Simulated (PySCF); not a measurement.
Dipole moment (D) of eight compounds of closed-shell metals: PBE beside CAM-B3LYP, computed with PySCF for isolated molecules in the bases named; differences from unrounded values. The eight are the first of their class met in an unordered collection, after screening for sound electronic states; none was chosen by its value, except that the dipole had to exceed 0.05 D. Each molecule has one DFT geometry for both levels.

```tsv
molecule	basis	CAM-B3LYP
Al(OH)3(SH2) (AlH₅O₃S), SMILES S.[OH][Al]([OH])[OH] (of its parts, which are bonded in the computed structure), neutral, multiplicity 1	def2-TZVP	1.40
Al(Me)2(PH2) (C2H8AlP), SMILES [PH2][Al]([CH3])[CH3]	def2-TZVP	1.42
GaFClBr, SMILES [F][Ga]([Cl])[Br]	def2-TZVPD	1.12
C₂H₇AlClN, SMILES C[N](C)[AlH][Cl]	def2-TZVP	2.03
Mg(Br)(OSiH3) (BrH₃MgOSi), SMILES [SiH3][O][Mg][Br]	def2-TZVP	0.24
CH₂AlF₃O, SMILES [OH][AlH][C](F)(F)F	def2-TZVP	3.64
C2H6AlFO2, SMILES CC[O][Al]([OH])[F]	def2-TZVP	1.79
Zn(Et)(SiH3) (C2H8SiZn), SMILES [Zn]([CH2]C)[SiH3]	def2-TZVP	1.05
```

Task: Estimate the PBE values and say how PBE differs from CAM-B3LYP over the set. (An estimate is asked for; the answer gives what the named calculation found.)

Result: 
```tsv
molecule	PBE	difference
Al(OH)3(SH2) (AlH₅O₃S), SMILES S.[OH][Al]([OH])[OH] (of its parts, which are bonded in the computed structure), neutral, multiplicity 1	1.44	0.05
Al(Me)2(PH2) (C2H8AlP), SMILES [PH2][Al]([CH3])[CH3]	1.36	-0.06
GaFClBr, SMILES [F][Ga]([Cl])[Br]	1.07	-0.05
C₂H₇AlClN, SMILES C[N](C)[AlH][Cl]	2.04	0.02
Mg(Br)(OSiH3) (BrH₃MgOSi), SMILES [SiH3][O][Mg][Br]	0.03	-0.22
CH₂AlF₃O, SMILES [OH][AlH][C](F)(F)F	3.24	-0.40
C2H6AlFO2, SMILES CC[O][Al]([OH])[F]	1.71	-0.08
Zn(Et)(SiH3) (C2H8SiZn), SMILES [Zn]([CH2]C)[SiH3]	1.13	0.08
```
PBE lies below CAM-B3LYP in 5 and above it in 3 of the eight; the mean signed difference is -0.08 and the largest -0.40 D.
